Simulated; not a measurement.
Se III, configuration [Ar] 3d10 4s2 4p2. Method: scalar-relativistic Kohn-Sham, MS2 meta-GGA, spin-polarised, spherical densities, finite nucleus; open shells are filled with parallel spins first; meta-GGA in the generalised Kohn-Sham scheme; Fermi nuclear charge, rms radius 4.14 fm; computed with a radial shooting solver on a logarithmic mesh with Libxc functionals.

Normalised radial functions P(r) = r R(r), r in bohr:

| r | 3d up | 4s down |
|---|---|---|
| 0.004283 | 0.0001 | 0.0646 |
| 0.005622 | 0.0001 | 0.0801 |
| 0.007321 | 0.0002 | 0.0971 |
| 0.009533 | 0.0005 | 0.1153 |
| 0.01251 | 0.0011 | 0.1336 |
| 0.01629 | 0.0023 | 0.1479 |
| 0.02122 | 0.0047 | 0.1542 |
| 0.02785 | 0.0098 | 0.1456 |
| 0.03626 | 0.0197 | 0.1152 |
| 0.04722 | 0.0386 | 0.0568 |
| 0.06198 | 0.0748 | -0.0335 |
| 0.0807 | 0.1368 | -0.1381 |
| 0.1051 | 0.2383 | -0.2296 |
| 0.1379 | 0.3964 | -0.2610 |
| 0.1796 | 0.6044 | -0.1837 |
| 0.2339 | 0.8496 | 0.0095 |
| 0.307 | 1.0882 | 0.2604 |
| 0.3997 | 1.2330 | 0.4161 |
| 0.5205 | 1.2301 | 0.3524 |
| 0.6832 | 1.0602 | 0.0328 |
| 0.8896 | 0.7887 | -0.4057 |
| 1.158 | 0.4970 | -0.7615 |
| 1.52 | 0.2511 | -0.8714 |
| 1.98 | 0.1036 | -0.7148 |
| 2.578 | 0.0319 | -0.4280 |
| 3.384 | 0.0058 | -0.1745 |
| 4.406 | 0.0006 | -0.0474 |
| 5.737 | 0.0000 | -0.0076 |

3d up: eigenvalue -76.010 eV, 0 radial nodes, <r> = 0.630 bohr, 90 % of the charge inside 1.04 bohr. 4s down: eigenvalue -36.323 eV, 3 radial nodes at r = 0.0565, 0.231, 0.698 bohr, <r> = 1.69 bohr, 90 % of the charge inside 2.49 bohr.

The calculation behind this needed 0.15 s of wall time on one thread (processor not recorded).
